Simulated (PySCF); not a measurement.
Choosing a molecule for a target property.

All species are isolated and taken at one optimised geometry, non-relativistic unless stated. Electronic properties by PySCF.

Dipoles, sizes and rotational constants follow the conformer. The torsions of the flexible species, by atom-mapped SMILES:
- `[CH:1]#[C:2][Si@@:3]1([CH3:4])[SiH2:5][SiH2:6][Si@H:7]1[OH:8]`: H–O8–Si7–Si6 58°
- `[cH:1]1[cH:2][cH:3][c:4](-[c:5]2[n:6][cH:7][n:8][cH:9][n:10]2)[cH:11][cH:12]1`: C3–C4–C5–N6 180°
- `[CH3:1][C:2](=[O:3])[NH:4][SiH2:5][CH2:6][N:7]([CH3:8])[SiH3:9]`: C1–C2–N4–Si5 -179°, C2–N4–Si5–C6 -65°, N4–Si5–C6–N7 -151°, Si5–C6–N7–C8 -63°
- `[CH3:1][c:2]1[cH:3][cH:4][c:5]([O:6][CH:7]([F:8])[F:9])[o:10]1`: C4–C5–O6–C7 180°, C5–O6–C7–F8 -82°
- `[CH3:1][CH2:2][C@:3]1([F:4])[CH:5]=[CH:6][C:7]1=[O:8]`: C1–C2–C3–F4 -178°
- `[CH:1]#[C:2][Si@@H:3]1[SiH2:4][SiH2:5][Si@@H:6]1[O:7][CH3:8]`: Si5–Si6–O7–C8 -163°
- `[O:1]=[CH:2][C:3]#[C:4][Si@H:5]([SiH3:6])[SiH2:7][SiH3:8]`: C4–Si5–Si7–Si8 12°

**Question.** Wanted: HOMO energy below -7.2 eV (PBE0/pcSseg-1) and dipole moment below 2.5 D (PBE0/pcSseg-1), at GFN2-xTB geometries. Which candidate meets both?
A. `CC(=O)N[SiH2]CN(C)[SiH3]`
B. `Cc1ccc(OC(F)F)o1`
C. `n1c(ncnc1)-c1ccccc1`
D. `C#C[Si@@]1(C)[SiH2][SiH2][Si@H]1O`
E. `Cc1ccc(C)[nH]1`

**Answer.** C. Computed values:
```csv
species,HOMO energy,dipole moment
n1c(ncnc1)-c1ccccc1,-7.46 eV,1.42 D
C#C[Si@@]1(C)[SiH2][SiH2][Si@H]1O,-6.94 eV,1.06 D
Cc1ccc(OC(F)F)o1,-6.30 eV,3.23 D
CC(=O)N[SiH2]CN(C)[SiH3],-6.08 eV,2.85 D
Cc1ccc(C)[nH]1,-5.53 eV,2.08 D
```

**Question.** Wanted: HOMO–LUMO gap between 5.2 eV and 5.3 eV (PBE0/pcSseg-1) and smallest rotational constant below 0.6 GHz (GFN2-xTB), at GFN2-xTB geometries. Which candidate meets both?
A. `CC[C@]1(F)C=CC1=O`
B. `C#C[Si@@H]1[SiH2][SiH2][Si@@H]1OC`
C. `C#C[Si@@]1(C)[SiH2][SiH2][Si@H]1O`
D. `Cc1ccc(C)[nH]1`
E. `O=CC#C[Si@H]([SiH3])[SiH2][SiH3]`
F. `C1=CC=C(C2=NC=NC=N2)C=C1`

**Answer.** B. Computed values:
```
                          species  HOMO–LUMO gap  smallest rotational constant
C#C[Si@@]1(C)[SiH2][SiH2][Si@H]1O        5.05 eV                     0.638 GHz
C#C[Si@@H]1[SiH2][SiH2][Si@@H]1OC        5.25 eV                     0.585 GHz
         C1=CC=C(C2=NC=NC=N2)C=C1        5.38 eV                     0.498 GHz
                CC[C@]1(F)C=CC1=O        5.62 eV                     1.781 GHz
 O=CC#C[Si@H]([SiH3])[SiH2][SiH3]        5.74 eV                     0.409 GHz
                   Cc1ccc(C)[nH]1        6.77 eV                     1.583 GHz
```

Cost: 8 timed runs behind this (PBE0/pcSseg-1 NMR shielding; inputs of 15 to 23 atoms) needed 18 s to 2.6 min of wall time each (median 49 s), on one thread of various Arm Neoverse and Intel Xeon processors (where recorded). Some hosts were shared, so the times are rough.
